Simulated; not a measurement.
The same molecule with X = O, S, Se. PBE0-D4/def2-TZVP geometries, multiplicity 1. Each molecule was computed in one conformer, which needn't be the lowest.

Scalar relativity is left out up to krypton.

```csv
X,molecule,mean X–C bond length / Å,mean X–Ti bond length / Å,HOMO energy (PBE/def2-TZVPP) / eV,HOMO energy (ωB97M-V/def2-TZVPP) / eV,LUMO energy (PBE/def2-TZVPP) / eV
O,`C[O][Ti]([Cl])([Cl])[Cl]`,1.395,1.719,-7.67,-11.24,-3.72
Se,`C[Se][Ti]([Cl])([Cl])[Cl]`,1.964,2.369,-6.35,-9.49,-4.29
```

Question: Give the row for X = S, `C[S][Ti]([Cl])([Cl])[Cl]`. (Estimate.)

Answer: The calculation gave: 
| X | molecule | mean X–C bond length / Å | mean X–Ti bond length / Å | HOMO energy (PBE/def2-TZVPP) / eV | HOMO energy (ωB97M-V/def2-TZVPP) / eV | LUMO energy (PBE/def2-TZVPP) / eV |
| --- | --- | --- | --- | --- | --- | --- |
| S | `C[S][Ti]([Cl])([Cl])[Cl]` | 1.820 | 2.233 | -6.67 | -9.95 | -4.31 |

From O to Se the mean X–C bond length rises at each step, by 0.569 Å in all; the mean X–Ti bond length rises at each step, by 0.650 Å in all; the HOMO energy (PBE/def2-TZVPP) rises at each step, by 1.32 eV in all; the HOMO energy (ωB97M-V/def2-TZVPP) rises at each step, by 1.75 eV in all; the LUMO energy (PBE/def2-TZVPP) isn't monotonic: highest at O, lowest at S. Bonds lengthen as the atom grows down the group.

Spin–orbit coupling is left out; it splits and shifts lone-pair levels of the heavy atoms by tenths of an eV.

Wall-clock times of runs on species here (9 atoms): PBE0-D4/def2-TZVPP single point (3 runs), 3.5 to 12 s each on 2 to 8 threads, plus one NVIDIA H100 GPU for one of the runs; PBE0-D4/def2-TZVP vibrational analysis (3 runs), 2.2 to 3.2 min each on 2 to 8 threads, plus one NVIDIA H100 GPU for one of the runs. They ran on AMD EPYC 7R13 or Arm Neoverse V2. The hosts and some GPUs were shared with other jobs. The program was a development build.
